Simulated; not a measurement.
Computed with an electronic-structure code on PBE0-D4/def2-TZVP structures; ΔE is electronic, products minus reactants. CCSD(T)/CBS adds triple-zeta CCSD(T) − MP2 to the extrapolated MP2 energy (def2 sets, frozen cores). This one scheme is used for every species. DFT in def2-TZVPP. HSE06 is defined as in plane-wave codes. One conformer a species, not always the lowest.

`O=C(Cl)C(F)(F)F` + propene → `C=C(C)C(=O)Cl` + trifluoromethane  (formal exchange of groups at a C–C bond)

`O=C(Cl)C(F)(F)F`:

Z-matrix (Å, degrees):
```
C
F 1 1.320
C 1 1.550 2 109.8
F 1 1.329 2 109.0 3 120.7
F 1 1.329 2 109.0 3 -120.7
Cl 3 1.743 1 111.9 2 -179.9
O 3 1.176 1 123.6 2 0.1
```

`C=CC`:

Z-matrix (Å, degrees):
```
C
C 1 1.490
H 1 1.095 2 111.0
H 1 1.095 2 111.0 3 118.3
H 1 1.092 2 111.5 3 -120.8
C 2 1.325 1 125.1 3 120.8
H 2 1.088 1 116.2 3 -59.2
H 6 1.084 2 121.6 1 -180.0
H 6 1.086 2 121.4 1 0.0
```

`C=C(C)C(=O)Cl`:

```xyz
11

C    -1.108    0.984    0.328
C    -0.090    0.161    0.078
C    -0.209   -1.075   -0.749
C     1.211    0.550    0.687
O     1.424    1.501    1.358
Cl    2.547   -0.584    0.327
H    -2.095    0.786   -0.072
H    -0.969    1.869    0.936
H     0.063   -1.964   -0.176
H     0.458   -1.040   -1.613
H    -1.233   -1.188   -1.104
```

`FC(F)F`:

Cartesian coordinates in Å:
```
F -1.109 -0.635 -0.294
C 0.046 -0.031 -0.023
F 0.014 1.194 -0.542
F 0.169 0.072 1.299
H 0.880 -0.600 -0.440
```

(1) Is it downhill or uphill in electronic energy at CCSD(T)/CBS, and by how much? (An estimate is asked.)

(2) What do these levels give: HSE06-D4, BHLYP-D4, BLYP, HF/def2-SVP, MP2/def2-SVP, SCS-MP2/def2-TZVPP? (Estimate.)

(3) What do rigid-rotor, harmonic-oscillator terms from PBE0-D4/def2-TZVP frequencies (298.15 K, 1 bar) make of the CCSD(T)/CBS value? (Best estimate.)

Largest T1 diagnostic among the species: 0.014.

Results:

(1) The program gave: Downhill: ΔE = -56.5 kJ/mol.

(2) Computed: HSE06-D4 -56.5, BHLYP-D4 -57.5, BLYP -51.8, HF/def2-SVP -56.5, MP2/def2-SVP -56.8, SCS-MP2/def2-TZVPP -58.9 kJ/mol.

(3) The program gave: ΔZPE = +5.1 kJ/mol, ΔH = -52.5 kJ/mol, ΔS = -7 J/(mol·K), ΔG = -50.5 kJ/mol. Modes under 50 cm⁻¹ make the entropy rough.

At CCSD(T), def2-SVP lies +5.7 kJ/mol from the extrapolated value and def2-TZVPP +0.7 kJ/mol. The D4 term adds −3.9 kJ/mol with B3LYP and −2.2 kJ/mol with PBE0; it sums over pairs of atoms, weighted by their polarisabilities, and B3LYP, whose exchange is more repulsive, gets the larger term. In def2-TZVPP, CCSD(T) changes the Hartree–Fock value by −4.3 kJ/mol (the triples alone add −2.5 kJ/mol) and MP2 changes it by −11.8 kJ/mol.

B3LYP here is the variant with VWN-RPA as its local correlation; programs differ in this.

Wall times of runs on species here (5 to 11 atoms): PBE0-D4/def2-TZVPP single point (4 runs), 0.65 to 3.7 s each on 2 to 4 threads; BHLYP-D4/def2-TZVPP single point (4 runs), 0.65 to 4.3 s each on 2 to 4 threads; CCSD(T)/def2-SVP single point (4 runs), 0.5 to 10 s each on 2 to 4 threads; CCSD(T)/def2-TZVPP single point (4 runs), 4.3 s to 3.4 min each on 2 to 4 threads, plus one NVIDIA H100 GPU for one of the runs; PBE0-D4/def2-TZVP relaxation (4 runs), 3.8 to 46 s each on 2 to 4 threads, plus one NVIDIA H100 GPU for one of the runs; PBE0-D4/def2-TZVP vibrational analysis (4 runs), 11 s to 2.8 min each on 2 to 4 threads, plus one NVIDIA H100 GPU for one of the runs. They ran on AMD EPYC 7R13 or Arm Neoverse V2 (where recorded). Some hosts and some GPUs were shared, and the program was a development build.
